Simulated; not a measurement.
FH$_{3}$OSiZn (`[F][Zn][O][SiH3]`). Charge 0, multiplicity 1.

```xyz
7

F     0.4653   -1.6922   -3.2909
Zn    0.0054   -0.8132   -1.8673
O    -0.5219    0.0925   -0.4706
Si   -0.0869    0.5022    1.0436
H    -1.1478    1.3612    1.6303
H     0.0854   -0.7040    1.9024
H     1.2005    1.2536    1.0524
```

Task: What are the harmonic wavenumbers in cm⁻¹ at PBE0-D4/def2-TZVP (finite differences of forces, unscaled)? (Best estimate.)

Result: Computed: 27, 69, 163, 171, 469, 704, 723, 731, 954, 959, 992, 1055, 2194, 2200, 2226.

Task: Is this a minimum?

Result: Yes, all 15 modes are real.

Task: Give the ideal-gas thermochemistry at 298.15 K and 1 bar (rigid rotor, harmonic oscillator; point group Cs, symmetry number 1).

Result: Zero-point energy 81.6 kJ/mol; H(298) − E = 101.0 kJ/mol; entropy 349.6 J/(mol·K), of which translation 169.7, rotation 107.9, vibration 71.9; G(298) − E = -3.2 kJ/mol. Modes under 100 cm⁻¹ are hindered rotations or soft bends, so the harmonic entropy is rough.

Task: And at 400, 500, 600, 800 and 1000 K?

Result: 
| T (K) | H − E (kJ/mol) | S (J/mol/K) | G − E (kJ/mol) |
| --- | --- | --- | --- |
| 400 | 110.6 | 377.2 | -40.3 |
| 500 | 121.2 | 400.7 | -79.2 |
| 600 | 132.6 | 421.6 | -120.3 |
| 800 | 157.4 | 457.2 | -208.3 |
| 1000 | 184.1 | 486.9 | -302.8 |

Wall times of runs on this molecule (7 atoms): PBE0-D4/def2-TZVP relaxation, 35 s; PBE0-D4/def2-TZVP vibrational analysis, 75 s. They ran on 4 threads (processor not recorded). The program was a development build.
